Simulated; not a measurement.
Values are calculated unless marked as measured or tabulated.
Cm+, 95 electrons, occupied as [Rn] 5f7 6d1 7s1 (not the ground configuration). Code: a radial shooting solver on a logarithmic mesh with Libxc functionals. Model: scalar-relativistic Kohn-Sham, PBE, spin-unpolarised, spherical densities, finite nucleus; Fermi nuclear charge, rms radius 5.8153 fm.

Unscreened Slater integrals over Kohn-Sham orbitals (hartree).

integral      value
F0(6d,6d)   0.32125
F2(6d,6d)   0.16584
F4(6d,6d)   0.10862
F0(6d,7s)   0.27805
G2(6d,7s)   0.11118
F0(6d,5f)   0.40522
F2(6d,5f)   0.12451
F4(6d,5f)  0.064769
G1(6d,5f)  0.071990
G3(6d,5f)  0.052787
G5(6d,5f)  0.039421
F0(6d,6p)   0.38729
F2(6d,6p)   0.17254
G1(6d,6p)   0.18094
G3(6d,6p)   0.11258
F0(7s,7s)   0.25417
F0(7s,5f)   0.32073
G3(7s,5f)  0.019309
F0(7s,6p)   0.31080
G1(7s,6p)  0.031771
F0(5f,5f)   0.74796
F2(5f,5f)   0.36752
F4(5f,5f)   0.23858
F6(5f,5f)   0.17466
F0(5f,6p)   0.60232
F2(5f,6p)   0.26769
G2(5f,6p)   0.18021
G4(5f,6p)   0.13202
F0(6p,6p)   0.53669
F2(6p,6p)   0.29293

Derived for the open shells (J is the average intra-shell exchange parameter used in DFT+U). 5f: F4/F2 = 0.649, F6/F2 = 0.475, J = (286 F2 + 195 F4 + 250 F6)/6435 = 0.03035 hartree. 6d: Racah B = F2/49 - 5 F4/441 = 0.002153 hartree, C = 35 F4/441 = 0.008620 hartree, C/B = 4.00, F4/F2 = 0.655, J = (F2 + F4)/14 = 0.01960 hartree.

Time and hardware: the run behind this took 0.25 s on one thread of Arm Neoverse N1. The host was shared with other jobs.
